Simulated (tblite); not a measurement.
C₇H₁₁NS₂.
Structure used (GFN2-xTB), in Å, numbered top down from 1:
```xyz
21
C7H11NS2 angstrom
C     -2.802    0.443    1.001
C     -2.467   -0.469   -0.173
C     -1.044   -1.013   -0.085
N     -0.093    0.070   -0.166
C      1.256   -0.171   -0.095
C      1.874   -1.294    0.371
S      3.595   -1.148    0.383
C      3.501    0.441   -0.267
C      2.217    0.826   -0.467
S      1.709    2.384   -1.129
H     -3.800    0.859    0.885
H     -2.089    1.260    1.063
H     -2.767   -0.113    1.935
H     -3.163   -1.309   -0.198
H     -2.580    0.082   -1.110
H     -0.900   -1.516    0.877
H     -0.878   -1.755   -0.883
H     -0.344    0.793   -0.827
H      1.431   -2.201    0.728
H      4.398    0.995   -0.460
H      2.939    2.854   -1.312
```

Calculated harmonic vibrations of the isolated species, GFN2-xTB (tblite), most abundant isotopes, no scaling. Errors from tens to a few hundred cm⁻¹ against measured bands are possible. Modes of hydrogen on sulfur can be 10 to 20 % off. One conformer, not necessarily the lowest.

Harmonic wavenumbers (cm⁻¹): 34.9, 55.8, 94.2, 144.2, 174.6, 183.1, 191.9, 210.9, 273.5, 284.9, 382.2, 399.4, 433.8, 464.2, 537.7, 583.4, 596.3, 672.0, 718.3, 754.0, 814.3, 846.0, 860.9, 891.1, 918.2, 940.9, 1002.8, 1058.5, 1113.0, 1115.8, 1136.4, 1153.4, 1200.2, 1218.0, 1261.9, 1302.1, 1343.0, 1354.1, 1415.2, 1430.1, 1487.5, 1491.4, 1495.7, 1498.1, 1504.5, 1600.6, 2451.4, 2835.5, 2949.8, 2968.7, 2989.6, 3040.7, 3043.3, 3052.2, 3161.9, 3186.1, 3402.6.

A = 1397, B = 594.6, C = 436.9 MHz; mass 173.033 u (most abundant isotopes); point group C1, symmetry number 1.

Q: What is the zero-point energy?

A: Half the sum of the wavenumbers: 35862 cm⁻¹ = 429.01 kJ/mol.

Q: Entropy at 400 K, 1 bar (ideal gas, RRHO, classical rotation)?

A: Translation 179.24, rotation 134.04, vibration 202.29: S = 515.6 J/(mol K).

Q: And Cp and H(400 K) − H(0)?

A: Cp = 232.60 J/(mol K), of which vibrations give 199.34 (their classical limit is 57 R = 473.9); H(400 K) − H(0) = 54.75 kJ/mol without the zero-point energy, 41.45 from vibrations.

Q: How do the functions run with temperature in this model?

A: 
```csv
T (K),S (J/(mol K)),Cp (J/(mol K)),H − H(0) (kJ/mol),G − H(0) (kJ/mol),ln q(vib)
100,312.5,89.4,5.96,-25.29,2.28
200,390.0,138.8,17.42,-60.57,5.52
300,455.4,187.1,33.72,-102.90,8.72
500,571.8,271.5,80.01,-205.88,14.95
800,718.6,352.0,174.66,-400.21,23.72
1000,801.0,386.4,248.68,-552.35,29.09
```

q(vib) and H(0) count from the zero-point level.

Q: What must be added to the electronic energy to get the Gibbs energy at 400 K and 1 bar?

A: ZPE + [H(400 K) − H(0)] − T·S = 429.01 + 54.75 − 206.23 = 277.53 kJ/mol.

Q: Blend soft modes into free rotors: weight 1/[1 + (100 cm⁻¹/ν̃)⁴] for the oscillator and the rest for a rotor with moment μB/(μ + B), μ = h/(8π²ν), B = 10⁻⁴⁴ kg m². What vibrational entropy results?

A: 185.89 J/(mol K) in place of 202.29, which changes −T·S at 400 K by +6.56 kJ/mol.

Hindered rotation and anharmonicity are outside this model. Other conformers, if any are populated, would add a mixing term that is left out. The structure is chiral; the term R ln 2 for an equal mix with its mirror image is left out.

The GFN2-xTB harmonic vibrations run behind this (21 atoms in its input) took 1.4 s on one thread of Intel Xeon at 2.7 GHz. The host was shared with other jobs.
